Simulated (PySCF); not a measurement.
These are PBE-D3(BJ)/def2-TZVP // PBE0-D3(BJ)/def2-TZVP run with PySCF values and carry that method's errors. Isolated molecules, 0 K electronic values unless said otherwise. One relaxed conformer stands for a flexible species; it need not be the lowest. 

Reference species (SMILES): `C=CCN` (neutral, multiplicity 1).

```
Quantity          Value
-------------  --------
HOMO–LUMO gap   4.89 eV
LUMO           -0.65 eV
```

Changed species: `C=CNC` (C–C–N–C torsion 152°).

What does the change do to the HOMO–LUMO gap and LUMO?

the HOMO–LUMO gap decreases by 0.29 eV, to 4.60 eV; the LUMO rises by 0.64 eV, to -0.01 eV.
